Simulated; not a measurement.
All-electron atom: Eu IX in [Kr] 4d10 4f(5/2: 2, 7/2: 0) 5s2 5p(1/2: 2, 3/2: 3) (not the ground configuration).

All-electron calculation, Dirac Kohn-Sham, BLYP, spin-unpolarised, spherical densities, finite nucleus; Fermi nuclear charge, rms radius 5.1115 fm. Program: a radial shooting solver on a logarithmic mesh with Libxc functionals.

Energy parts (hartree):
total: -10835.0357
kinetic: 11783.7192
electron-nucleus: -26288.6886
Hartree: 3908.2046
exchange-correlation: -238.2709

Orbitals (lengths in bohr, moments of r in powers of bohr; r(90%) holds 90 % of the orbital's charge):
[
 {"orbital": "1s1/2", "occ.": "2", "eigenvalue (hartree)": "-1781.131", "r(90%)": "0.0403", "<1/r>": "70.22", "<r^2>": "0.0006793", "small-component weight": "5.50e-02"},
 {"orbital": "2s1/2", "occ.": "2", "eigenvalue (hartree)": "-297.0412", "r(90%)": "0.147", "<1/r>": "16.72", "<r^2>": "0.01063", "small-component weight": "1.21e-02"},
 {"orbital": "2p1/2", "occ.": "2", "eigenvalue (hartree)": "-282.0965", "r(90%)": "0.130", "<1/r>": "16.70", "<r^2>": "0.007727", "small-component weight": "1.22e-02"},
 {"orbital": "2p3/2", "occ.": "4", "eigenvalue (hartree)": "-258.2868", "r(90%)": "0.139", "<1/r>": "14.82", "<r^2>": "0.008967", "small-component weight": "1.13e-02"},
 {"orbital": "3s1/2", "occ.": "2", "eigenvalue (hartree)": "-69.90335", "r(90%)": "0.366", "<1/r>": "6.084", "<r^2>": "0.07110", "small-component weight": "3.81e-03"},
 {"orbital": "3p1/2", "occ.": "2", "eigenvalue (hartree)": "-63.44756", "r(90%)": "0.359", "<1/r>": "6.000", "<r^2>": "0.06635", "small-component weight": "3.75e-03"},
 {"orbital": "3p3/2", "occ.": "4", "eigenvalue (hartree)": "-58.59684", "r(90%)": "0.377", "<1/r>": "5.526", "<r^2>": "0.07347", "small-component weight": "3.51e-03"},
 {"orbital": "3d3/2", "occ.": "4", "eigenvalue (hartree)": "-47.40836", "r(90%)": "0.349", "<1/r>": "5.400", "<r^2>": "0.05891", "small-component weight": "3.39e-03"},
 {"orbital": "3d5/2", "occ.": "6", "eigenvalue (hartree)": "-46.35458", "r(90%)": "0.355", "<1/r>": "5.282", "<r^2>": "0.06090", "small-component weight": "3.32e-03"},
 {"orbital": "4s1/2", "occ.": "2", "eigenvalue (hartree)": "-18.23717", "r(90%)": "0.801", "<1/r>": "2.577", "<r^2>": "0.3521", "small-component weight": "1.24e-03"},
 {"orbital": "4p1/2", "occ.": "2", "eigenvalue (hartree)": "-15.72295", "r(90%)": "0.826", "<1/r>": "2.478", "<r^2>": "0.3684", "small-component weight": "1.17e-03"},
 {"orbital": "4p3/2", "occ.": "4", "eigenvalue (hartree)": "-14.60424", "r(90%)": "0.864", "<1/r>": "2.321", "<r^2>": "0.4040", "small-component weight": "1.09e-03"},
 {"orbital": "4d3/2", "occ.": "4", "eigenvalue (hartree)": "-10.44042", "r(90%)": "0.931", "<1/r>": "2.125", "<r^2>": "0.4499", "small-component weight": "9.46e-04"},
 {"orbital": "4d5/2", "occ.": "6", "eigenvalue (hartree)": "-10.23199", "r(90%)": "0.944", "<1/r>": "2.087", "<r^2>": "0.4627", "small-component weight": "9.25e-04"},
 {"orbital": "5s1/2", "occ.": "2", "eigenvalue (hartree)": "-5.92036", "r(90%)": "1.70", "<1/r>": "1.122", "<r^2>": "1.629", "small-component weight": "3.56e-04"},
 {"orbital": "4f5/2", "occ.": "2", "eigenvalue (hartree)": "-5.26044", "r(90%)": "1.13", "<1/r>": "1.724", "<r^2>": "0.6010", "small-component weight": "6.51e-04"},
 {"orbital": "4f7/2", "occ.": "0", "eigenvalue (hartree)": "-5.22608", "r(90%)": "1.14", "<1/r>": "1.711", "<r^2>": "0.6086", "small-component weight": "6.44e-04"},
 {"orbital": "5p1/2", "occ.": "2", "eigenvalue (hartree)": "-5.08657", "r(90%)": "1.83", "<1/r>": "1.043", "<r^2>": "1.857", "small-component weight": "3.16e-04"},
 {"orbital": "5p3/2", "occ.": "3", "eigenvalue (hartree)": "-4.84957", "r(90%)": "1.90", "<1/r>": "0.9914", "<r^2>": "2.013", "small-component weight": "2.96e-04"}
]

The highest occupied level is 5p3/2 at -131.96 eV. The configuration is held as typed, so some empty levels lie below it. The electron density at the nucleus is 5.796e+05 e/bohr^3. Summed over all electrons, <r^2> = 23.09 bohr^2, which gives a Langevin (diamagnetic) susceptibility term of -18.3 x 10^-6 cm^3/mol.

Timing: the calculation behind this took 0.3 s (wall time) on one thread (processor not recorded).
